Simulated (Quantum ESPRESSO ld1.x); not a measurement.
All-electron atom: Er39+ in [Ar] 3d10 4s1.

Method: scalar-relativistic Kohn-Sham, revPBE, spin-unpolarised, spherical densities, point nucleus; computed with ld1.x of Quantum ESPRESSO 7.5.

Energy parts (eV):
total: -330330.6
kinetic: 360096.1
electron-nucleus: -753316.9
Hartree: 68713.9
exchange-correlation: -5823.8

Orbitals (lengths in bohr, moments of r in powers of bohr; r(90%) holds 90 % of the orbital's charge):
| orbital | occ. | eigenvalue (eV) | r(90%) |
|---|---|---|---|
| 1s | 2 | -59147.3 | 0.0369 |
| 2s | 2 | -11370.9 | 0.134 |
| 2p | 6 | -10261.5 | 0.125 |
| 3s | 2 | -3802.43 | 0.323 |
| 3p | 6 | -3463.66 | 0.327 |
| 3d | 10 | -3053.76 | 0.305 |
| 4s | 1 | -1840.32 | 0.624 |
| 4p | 0 | -1711.27 | 0.642 |
| 5s | 0 | -1090.43 | 1.02 |

The highest occupied level is 4s at -1840.3 eV. The density falls to 0.001 e/bohr^3 at r = 0.97 bohr. For comparison, the ionisation energy in NIST's Atomic Spectra Database is 1858.5 eV (semi-empirical). In exact Kohn-Sham theory the highest level is minus the ionisation energy, but local and semilocal functionals leave it too shallow, through self-interaction and a potential that decays too fast; potentials with the right tail come closer. Summed over all electrons, <r^2> = 1.182 bohr^2, which gives a Langevin (diamagnetic) susceptibility term of -0.936 x 10^-6 cm^3/mol.

Beside tabulated values, note that spin-unpolarised runs miss the spin-polarisation part of the exchange energy of open shells.

Time and hardware: the run behind this took 1.4 s of wall time on one thread (processor not recorded).
